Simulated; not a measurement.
Total energies of `CN(C)c1ncc(-c2ncc(-c3ncc(-c4ncc(C#N)s4)s3)s2)s1` from the program at PBE0-D4/def2-TZVP, gas phase (1 Eh = 27.2114 eV = 2625.5 kJ/mol). The reference geometry is relaxed at PBE-D4/def2-SVP.

```tsv
state	geometry	energy (Eh)
charge 0 singlet	reference	-2497.70531
charge 1 doublet	reference	-2497.45174
charge -1 doublet	reference	-2497.77416
free C atom (triplet)	–	-37.80537
free N atom (quartet)	–	-54.54382
free S atom (triplet)	–	-397.97371
free H atom (doublet)	–	-0.50104
```

Single mean-field runs in def2-TZVP are fitted with def2-universal-jkfit.

(1) Work out the vertical ionisation energy to the doublet.

(2) Work out the vertical electron affinity, to the doublet.

(3) Give the fundamental gap IE − EA, the Mulliken electronegativity (IE + EA)/2 and the hardness (IE − EA)/2.

(4) What is the binding energy per atom against free atoms?

(1) E(charge 1 doublet) − E(charge 0 singlet) = -2497.45174 − (-2497.70531) = 0.25357 Eh = 6.90 eV. For comparison, −ε of the highest occupied level is 5.79 eV at this level, 1.11 eV less.

(2) E(charge 0 singlet) − E(charge -1 doublet) = -2497.70531 − (-2497.77416) = 0.06885 Eh = 1.87 eV. The basis lacks diffuse functions, which makes affinities too small.

(3) From the values in Eh: IE − EA = 0.25357 − 0.06885 = 0.18472 Eh = 5.03 eV; (IE + EA)/2 = 4.39 eV; (IE − EA)/2 = 2.51 eV. The HOMO–LUMO gap of the same run is 2.88 eV, 2.15 eV smaller than the fundamental gap.

(4) Atoms: 15 × (-37.80537) + 6 × (-54.54382) + 4 × (-397.97371) + 10 × (-0.50104) = -2491.24871 Eh. Binding: -2491.24871 − (-2497.70531) = 6.45660 Eh = 175.69 eV, or 5.02 eV for each of 35 atoms (no zero-point energy, no counterpoise term).

Timing: 3 timed runs behind this (PBE0-D4/def2-TZVP single point; inputs of 35 atoms) needed 7 to 26 s of wall time each, on one NVIDIA H100 GPU, with 2 threads of AMD EPYC 7R13. Launch command: `dft run in.yaml --threads 2 --pin off --events-out ev --progress --plain --max-ram 32768MiB --backend cuda --devices 0, --max-vram 18GiB`. The hosts and some GPUs were shared, and the program was a development build.
